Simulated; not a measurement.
System: 2,2-difluorooxete, C3H2F2O, net charge 0, singlet state. 
Coordinates optimised at B3LYP-D3(BJ)/def2-TZVP:
SMILES: FC1(F)C=CO1
```xyz
8

F     -1.2427     0.4578    -0.8436
C     -0.3406     0.0812     0.0691
F     -1.0124    -0.2870     1.1654
C      0.9102     0.9143     0.2346
C      1.5609    -0.1447    -0.2326
O      0.4777    -1.0108    -0.4295
H      1.1268     1.9077     0.5781
H      2.5640    -0.4637    -0.4658
```

Basis-set convergence of Hartree-Fock and MP2 correlation energies (hartree) with the program. Cores are frozen in the correlated levels unless marked. No spin-orbit coupling. Non-relativistic.

```csv
basis,functions,E(HF),"E(corr, MP2)"
aug-cc-pVDZ,156,-388.48383,-0.99427
aug-cc-pVTZ,322,(withheld),(withheld)
```

### Question
What belongs in the gaps?

### Answer

- aug-cc-pVTZ, E(HF): -388.58610
- aug-cc-pVTZ, E(corr, MP2): -1.22170
